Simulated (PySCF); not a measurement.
Hg, charge +2, singlet (a state made from the parent by changing its charge) (core potentials on Hg); PBE0/def2-SVP (PySCF).

The PySCF input:
```python
from pyscf import gto, scf, dft

mol = gto.Mole()
mol.atom = '''
    Hg    0.00000000    0.00000000    0.00000000
'''
mol.basis = 'def2-svp'
mol.ecp = {'Hg': 'def2-svp'}
mol.charge = 2
mol.verbose = 4
mol.build()

mf = dft.RKS(mol)
mf.xc = 'pbe0'
mf.kernel()
mf.analyze()
```

Output, abridged:

```
PySCF version 2.14.0

[INPUT] verbose = 4
[INPUT] num. atoms = 1
[INPUT] num. electrons = 18
[INPUT] charge = 2
[INPUT] spin (= nelec alpha-beta = 2S) = 0
[INPUT] symmetry False subgroup None
[INPUT] Mole.unit = angstrom
[INPUT] Symbol           X                Y                Z      unit          X                Y                Z       unit  Magmom
[INPUT]  1 Hg     0.000000000000   0.000000000000   0.000000000000 AA    0.000000000000   0.000000000000   0.000000000000 Bohr   0.0

nuclear repulsion = 0
number of shells = 12
number of NR pGTOs = 57
number of NR cGTOs = 32
basis = def2-svp
ecp = {'Hg': 'def2-svp'}

******** <class 'pyscf.dft.rks.RKS'> ********
method = RKS
initial guess = minao
damping factor = 0
level_shift factor = 0
DIIS = <class 'pyscf.scf.diis.CDIIS'>
diis_start_cycle = 1
diis_space = 8
diis_damp = 0
SCF conv_tol = 1e-09
SCF conv_tol_grad = None
SCF max_cycles = 50
direct_scf = True
direct_scf_tol = 1e-13
XC library pyscf.dft.libxc version 7.1.2
    S. Lehtola, C. Steigemann, M. J. T. Oliveira, and M. A. L. Marques,  SoftwareX 7, 1–5 (2018)
XC functionals = pbe0
    C. Adamo and V. Barone,  J. Chem. Phys. 110, 6158 (1999)
    M. Ernzerhof and G. E. Scuseria,  J. Chem. Phys. 110, 5029 (1999)
radial grids:
    Treutler-Ahlrichs [JCP 102, 346 (1995); DOI:10.1063/1.469408] (M4) radial grids

becke partition: Becke, JCP 88, 2547 (1988); DOI:10.1063/1.454033
pruning grids: <function nwchem_prune>
grids dens level: 3
symmetrized grids: False
atomic radii adjust function: <function treutler_atomic_radii_adjust>
small_rho_cutoff = 0
Set gradient conv threshold to 3.16228e-05
Initial guess from minao.
tot grids = 23744
init E= -141.768136038343
  HOMO = -1.44845520082505  LUMO = -0.944950921730284  gap/eV = 13.70105
cycle= 1 E= -152.214781713784  delta_E= -10.4  |g|= 1.04  |ddm|=   17
  HOMO = -0.917742878531909  LUMO = -0.716490938242577  gap/eV = 5.47634
cycle= 2 E= -152.346822766852  delta_E= -0.132  |g|= 0.727  |ddm|= 1.73
  HOMO = -1.13168973782006  LUMO = -0.805597723763607  gap/eV = 8.87342
cycle= 3 E= -152.444264913913  delta_E= -0.0974  |g|= 0.0154  |ddm|= 0.638
  HOMO = -1.1250793965492  LUMO = -0.801900142229773  gap/eV = 8.79416
cycle= 4 E= -152.444323553525  delta_E= -5.86e-05  |g|= 0.00118  |ddm|= 0.0159
  HOMO = -1.12558719609908  LUMO = -0.802140102712314  gap/eV = 8.80144
cycle= 5 E= -152.444323796072  delta_E= -2.43e-07  |g|= 1.77e-06  |ddm|= 0.00114
  HOMO = -1.1255880641804  LUMO = -0.80214172646543  gap/eV = 8.80142
cycle= 6 E= -152.444323796073  delta_E= -8.81e-13  |g|= 1.96e-07  |ddm|= 2.5e-06
  HOMO = -1.12558815121452  LUMO = -0.802141735993041  gap/eV = 8.80143
Extra cycle  E= -152.444323796073  delta_E= 8.53e-14  |g|= 1.08e-07  |ddm|= 2.87e-07
converged SCF energy = -152.444323796073
**** SCF Summaries ****
Total Energy =                        -152.444323796072752
Nuclear Repulsion Energy =               0.000000000000000
One-electron Energy =                 -256.227522697413463
Two-electron Energy =                  103.783198901340725
Two-electron Coulomb Energy =          117.252654870920608
DFT Exchange-Correlation Energy =      -13.469455969579887
HOMO-LUMO gap [eV] =                     8.801425261376956
**** MO energy ****
MO #1   energy= -5.17501200145219  occ= 2
MO #2   energy= -3.30634004778483  occ= 2
MO #3   energy= -3.30634004778482  occ= 2
MO #4   energy= -3.30634004778482  occ= 2
MO #5   energy= -1.12558815121453  occ= 2
MO #6   energy= -1.12558815121453  occ= 2
MO #7   energy= -1.12558815121453  occ= 2
MO #8   energy= -1.12558815121453  occ= 2
MO #9   energy= -1.12558815121452  occ= 2
MO #10  energy= -0.802141735993041 occ= 0
MO #11  energy= -0.471407692794234 occ= 0
MO #12  energy= -0.471407692794232 occ= 0
MO #13  energy= -0.471407692794223 occ= 0
MO #14  energy= -0.26083562574695  occ= 0
MO #15  energy= -0.0546204089438226 occ= 0
MO #16  energy= -0.0546204089438206 occ= 0
MO #17  energy= -0.054620408943819 occ= 0

WARN: System has nonzero charge 2; the dipole moment is origin-dependent.
Location of origin: [0. 0. 0.]

Dipole moment(X, Y, Z, Debye):  0.00000,  0.00000, -0.00000
```
